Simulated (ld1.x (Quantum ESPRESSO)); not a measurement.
**Pseudopotential generation for cadmium (Cd): ultrasoft, PBEsol, fully relativistic.**

```json
{
 "Element": "cadmium (Cd)",
 "Generator": "ld1.x (Quantum ESPRESSO) 7.5",
 "Type": "ultrasoft",
 "Functional": "PBEsol",
 "Relativity": "fully relativistic",
 "Frozen core": "[Ar] 3d10 4s2",
 "Valence charge": "18",
 "Reference configuration": "4p6 4d10 5s2 5p0",
 "Partial waves": "5s (bound): rcut 2.10, rcutus 2.50 bohr; 5s channel at 0.2 Ry: rcut 2.10, rcutus 2.50 bohr; 4p (bound): rcut 1.30, rcutus 1.50 bohr; 5p (bound, empty): rcut 1.30, rcutus 1.50 bohr; 4d (bound): rcut 1.20, rcutus 1.45 bohr; 4d channel at 3.3 Ry: rcut 1.20, rcutus 1.45 bohr",
 "Local potential": "all-electron potential smoothed inside 1.15 bohr (lloc = -2)",
 "Core correction": "none",
 "Augmentation charge": "PSQ, radius 1.35 bohr"
}
```

Open shells are filled in proportion to 2j + 1 (rel_dist='average').

All-electron outer shells of the reference configuration (PBEsol, scalar-relativistic, ld1.x):

```json
{"shell": "3d", "level (eV)": "-393.64", "outermost node (bohr)": "–", "outermost maximum (bohr)": "0.27"}
{"shell": "4s", "level (eV)": "-105.81", "outermost node (bohr)": "0.43", "outermost maximum (bohr)": "0.79"}
{"shell": "4p", "level (eV)": "-66.89", "outermost node (bohr)": "0.43", "outermost maximum (bohr)": "0.84"}
{"shell": "4d", "level (eV)": "-11.73", "outermost node (bohr)": "0.42", "outermost maximum (bohr)": "0.98"}
{"shell": "5s", "level (eV)": "-5.70", "outermost node (bohr)": "1.07", "outermost maximum (bohr)": "2.32"}
{"shell": "5p", "level (eV)": "-1.14", "outermost node (bohr)": "1.20", "outermost maximum (bohr)": "3.29"}
```

Question: What does a ghost test show?

Answer: Ghost state, extra bound levels that the all-electron valence spectrum of the same l lacks: s at -121.2 eV (p1/2 not tested). A true bound ghost makes a file unfit for plane-wave use.

Question: Is the overlap operator S = 1 + Σ q|β⟩⟨β| positive definite (Bessel basis up to 400 Ry)?

Answer: No: its lowest eigenvalue is -0.038, in the p1/2 channel, so the generalised eigenproblem breaks down once the basis is large enough.

Question: Tests: 4p6 4d10 5s1 5p0; 4p6 4d10 5s0 5p0; 4p6 4d9 5s0 5p0; 4p6 4d10 5s0 5p1; 4p6 4d9 5s2 5p1; 4p6 4d10 5s1.5 5p0; 4p6 4d8 5s0 5p0. Which has the largest error in its energy relative to the reference configuration, and how large is it?

Answer: 4p6 4d8 5s0 5p0, with -96 meV (all-electron minus pseudo) on +118.44 eV.

Its overlap operator is not positive definite in a basis up to 400 Ry (lowest eigenvalue p1/2 -0.04), so the file is unfit for use: the generalised eigenproblem breaks down once the basis is large enough, and its test numbers describe a broken file.

Cost: the calculation behind this took 5.4 s on one thread (processor not recorded).
